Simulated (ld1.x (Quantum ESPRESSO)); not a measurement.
## Zr TM: all-electron and pseudo phase curves

- Element: Zr (Z = 40)
- Generator: ld1.x (Quantum ESPRESSO) 7.5
- Type: norm-conserving Troullier–Martins (Kleinman–Bylander form)
- Functional: PW91
- Relativity: scalar-relativistic
- Frozen core: [Ar] 3d10 4s2
- Valence charge: 10
- Reference configuration: 4p6 4d2 5s1.5 5p0.5
- Partial waves: 4p (bound): rc 1.45 bohr; 4d (bound): rc 2.85 bohr; 5s (bound): rc 2.60 bohr
- Local potential: the s channel
- Core correction: a·sin(br)/r model core, default radius (core density twice the valence density)

Occupied shells without a wave of their own: 5p. They enter only through the test configuration that unscreens the potential, and ld1.x also counts them in the model core charge.

The phase is arctan(r·u′/u) with u = r·R(r), unwrapped; energies in Ry, scanned from -4 to 5 Ry. A pole is an energy at which the radial function vanishes at the test radius. The pseudo phase is shifted by a multiple of π to meet the all-electron one at the reference energy, and phase errors are pseudo minus all-electron; the curves can meet again beyond the range given. Levels narrower than the energy grid can be missing from the lists of poles.

```csv
channel,radius (bohr),reference energy (Ry),"poles, all-electron","poles, pseudo",unbroken range about the reference energy with phases within 0.05 rad,phase error 1 Ry above the reference energy (rad)
s,3.10,-0.36,1.46,"1.14, 3.97",-4.0 to 1.2,-0.028
p,3.10,-2.44,"-2.39, 2.42","-2.39, 4.02",below -0.8,+0.018
d,3.10,-0.31,"0.05, 4.25",0.07,below 0.8,+0.044
```

The potential misses its own reference levels by up to 0.4 eV. ld1.x takes every shell without a wave as core, so the model core holds the 5p electrons as well and exchange and correlation see them twice. This cancels in the reference configuration, but the file is broken for other ones, and its errors say nothing about a proper core correction.

Phases in the s channel:

```
E (Ry)  all-electron  pseudo
 -4.00         1.461   1.389
 -3.76         1.399   1.381
 -3.52         1.384   1.373
 -3.28         1.373   1.364
 -3.04         1.361   1.353
 -2.80         1.347   1.340
 -2.56         1.332   1.325
 -2.32         1.314   1.307
 -2.08         1.291   1.285
 -1.84         1.263   1.256
 -1.60         1.225   1.218
 -1.36         1.173   1.166
 -1.12         1.094   1.087
 -0.88         0.963   0.957
 -0.64         0.715   0.710
 -0.40         0.196   0.195
 -0.16        -0.550  -0.555
  0.08        -1.023  -1.037
  0.32        -1.250  -1.270
  0.56        -1.373  -1.399
  0.80        -1.450  -1.483
  1.04        -1.504  -1.546
  1.28        -1.545  -1.602
  1.52        -1.579  -1.658
  1.76        -1.608  -1.728
  2.00        -1.635  -1.843
  2.24        -1.662  -2.128
  2.48        -1.689  -3.327
  2.72        -1.720  -4.266
  2.96        -1.756  -4.490
  3.20        -1.801  -4.584
  3.44        -1.861  -4.638
  3.68        -1.952  -4.677
  3.92        -2.105  -4.707
  4.16        -2.406  -4.733
  4.40        -3.026  -4.758
  4.64        -3.749  -4.782
  4.88        -4.139  -4.809
```

The calculation behind this took 3.1 s of wall time on one thread (processor not recorded).
